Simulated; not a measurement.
Breaking the Al1–I4 bond in AlH2I (SMILES [AlH2][I]) (multiplicity 1 held, fragments rigid). Energies count from the point at 2.485 Å.
Geometry at that point (charge 0, multiplicity 1):
```xyz
4

Al    -1.0295    -1.5930     0.2675
H     -0.5193    -2.6238     1.3372
H     -2.3270    -1.7805    -0.5976
I      0.3062     0.4738    -0.0796
```

Restricted levels (R-, RO-) in cc, def2 and unpolarised 6-31G sets keep to the state of the molecule at rest. Active spaces are followed from a long bond inwards. Curves can end on different states.

Cores are frozen in the correlated methods. Filled d and f shells under p-block atoms count as core.

The values were computed with Gaussian orbitals. Values without a source in brackets are computed. In def2 rows elements past Kr take small-core potentials, without spin–orbit coupling.

R-PBE/def2-TZVPP gives 399.0 kJ/mol for the energy at R = 7.953 Å.

**Question.** How do the other levels lie against it? Give each less PBE: R-r2SCAN/def2-TZVPP, R-wB97X-V/def2-TZVPP, R-MP2/def2-TZVPP, R-CCSD(T)/def2-TZVPP, SC-NEVPT2 on CASSCF(6,4)/def2-TZVPP, FIC-MRCISD+Q on CASSCF(6,4)/def2-TZVPP.

**Answer.** R-r2SCAN/def2-TZVPP 34.0; R-wB97X-V/def2-TZVPP 172.1; R-MP2/def2-TZVPP 71.9; R-CCSD(T)/def2-TZVPP -291.9; SC-NEVPT2 on CASSCF(6,4)/def2-TZVPP -24.1; FIC-MRCISD+Q on CASSCF(6,4)/def2-TZVPP -25.5 kJ/mol. 3 of 6 lie above PBE; the widest gap is to R-CCSD(T)/def2-TZVPP. At this distance restricted coupled cluster has broken down (T1 = 0.21) and its curve has turned over, so the low R-CCSD(T) value is a failure of the method and not the bond's true energy.

Doubts at one or more of the structures used: a restricted determinant that unrestricted orbitals would lower (R-PBE/def2-TZVPP, R-r2SCAN/def2-TZVPP, R-wB97X-V/def2-TZVPP, R-MP2/def2-TZVPP, R-CCSD(T)/def2-TZVPP); other coupled-cluster roots lie near (R-CCSD(T)/def2-TZVPP); T1 above 0.05 (R-CCSD(T)/def2-TZVPP); active orbitals that take no part (SC-NEVPT2 on CASSCF(6,4)/def2-TZVPP, FIC-MRCISD+Q on CASSCF(6,4)/def2-TZVPP).
